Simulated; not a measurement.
A nucleus of charge 10.5 with 9 electrons, configuration [He] 2s2 2p5. Calculated with a radial shooting solver on a logarithmic mesh with Libxc functionals: scalar-relativistic Kohn-Sham, r2SCAN, spin-unpolarised, spherical densities, finite nucleus; meta-GGA in the generalised Kohn-Sham scheme; Fermi nuclear charge, rms radius 2.9936 fm.

Unscreened Slater integrals over Kohn-Sham orbitals (hartree).

integral     value
F0(2p,2p)   1.1502
F2(2p,2p)  0.52021
F0(2p,2s)   1.1349
G1(2p,2s)  0.68581
F0(2p,1s)   1.6459
G1(2p,1s)  0.19462
F0(2s,2s)   1.1299
F0(2s,1s)   1.6044
G0(2s,1s)  0.12199
F0(1s,1s)   6.2809

Derived for the open shells (J is the average intra-shell exchange parameter used in DFT+U). 2p: J = F2/5 = 0.1040 hartree.

Run time: the calculation behind this took 0.05 s of wall time on one thread (processor not recorded).
